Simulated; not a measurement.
Polarisability of the selenium ion Se+, [Ar] 3d10 4s2 4p3, at imaginary frequency. Calculated with a radial shooting solver on a logarithmic mesh with Libxc functionals: scalar-relativistic Kohn-Sham, LDA (Slater exchange, Perdew-Wang correlation), spin-polarised, spherical densities, finite nucleus; open shells are filled with parallel spins first; Fermi nuclear charge, rms radius 4.14 fm. Response by self-consistent Sternheimer equations with the Hartree and adiabatic LDA kernel, the relativistic mass of each level held fixed and spin-orbit coupling left out.

w (hartree)  alpha1(iw) (bohr^3)
0.00266                    14.20
0.0143                     14.19
0.0360                     14.14
0.0697                     13.96
0.118                      13.55
0.186                      12.70
0.280                      11.23
0.413                      9.128
0.605                      6.649
0.892                      4.294
1.35                       2.473
2.12                       1.290
3.59                      0.6120
6.94                      0.2440
17.5                     0.05948

Static values: alpha1 = 14.20 bohr^3 (2.104 angstrom^3; uncoupled 21.78). C6 = 87.57, triple-dipole C9 = 901.8 atomic units. One-pole (London) frequency 4 C6 / (3 alpha1^2) = 0.579 hartree, against 0.604 for minus the highest occupied eigenvalue.

The run behind this took 1.9 s of wall time on one thread (processor not recorded).
